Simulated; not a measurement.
Results of a calculation; reference values are marked as such.
All-electron atom: Lr XIX in [Hg] 5f5.

Code: a radial shooting solver on a logarithmic mesh with Libxc functionals. Model: scalar-relativistic Kohn-Sham, SCAN, spin-polarised, spherical densities, finite nucleus; open shells are filled with parallel spins first (spin-orbit coupling, left out, can overturn this in heavy ions); meta-GGA in the generalised Kohn-Sham scheme; Fermi nuclear charge, rms radius 5.95 fm (estimated from 0.836 A^(1/3) + 0.57 fm).

Energy parts (eV):
total: -1017517.74
kinetic: 1265718.75
electron-nucleus: -2605759.14
Hartree: 337962.92
exchange-correlation: -15440.27

Orbitals (lengths in bohr, moments of r in powers of bohr; <r^-3> diverges for s and p1/2; r(max) is where P^2 peaks):
| orbital | occ. | eigenvalue (eV) | <r^-3> | r(max) |
|---|---|---|---|---|
| 1s down | 1 | -154296.2 | - | 0.006490 |
| 1s up | 1 | -154296.2 | - | 0.006490 |
| 2s up | 1 | -30550.04 | - | 0.04013 |
| 2s down | 1 | -30549.94 | - | 0.04012 |
| 2p up | 3 | -24274.10 | 78170 | 0.03565 |
| 2p down | 3 | -24274.01 | 78170 | 0.03565 |
| 3s up | 1 | -8292.416 | - | 0.1146 |
| 3s down | 1 | -8291.340 | - | 0.1146 |
| 3p up | 3 | -6588.443 | 19870 | 0.1204 |
| 3p down | 3 | -6587.158 | 19870 | 0.1204 |
| 3d up | 5 | -5359.919 | 1954 | 0.09928 |
| 3d down | 5 | -5358.719 | 1954 | 0.09927 |
| 4s up | 1 | -2538.899 | - | 0.2541 |
| 4s down | 1 | -2538.061 | - | 0.2542 |
| 4p up | 3 | -1982.876 | 5562 | 0.2771 |
| 4p down | 3 | -1982.130 | 5560 | 0.2772 |
| 4d up | 5 | -1512.070 | 511.0 | 0.2795 |
| 4d down | 5 | -1511.095 | 511.0 | 0.2796 |
| 4f up | 7 | -1047.984 | 118.8 | 0.2380 |
| 4f down | 7 | -1046.394 | 118.8 | 0.2382 |
| 5s up | 1 | -884.9857 | - | 0.5125 |
| 5s down | 1 | -880.3465 | - | 0.5118 |
| 5p up | 3 | -702.0962 | 1521 | 0.5749 |
| 5p down | 3 | -696.3650 | 1534 | 0.5732 |
| 5d up | 5 | -531.6526 | 126.9 | 0.6304 |
| 5d down | 5 | -525.2132 | 127.9 | 0.6282 |
| 6s up | 1 | -398.2060 | - | 0.9853 |
| 6s down | 1 | -393.4307 | - | 0.9863 |
| 5f up | 5 | -366.5663 | 23.43 | 0.6988 |

The highest occupied level is 5f up at -366.57 eV. Summed over all electrons, <r^2> = 17.05 bohr^2, which gives a Langevin (diamagnetic) susceptibility term of -13.5 x 10^-6 cm^3/mol. The electron density at the nucleus is 1.782e+07 e/bohr^3 (large components only). The density falls to 0.001 e/bohr^3 at r = 1.98 bohr.

Empty levels of this run are not shown, since the potential may be unsettled where no density lies.

The run behind this took 0.32 s (wall time) on one thread (processor not recorded).
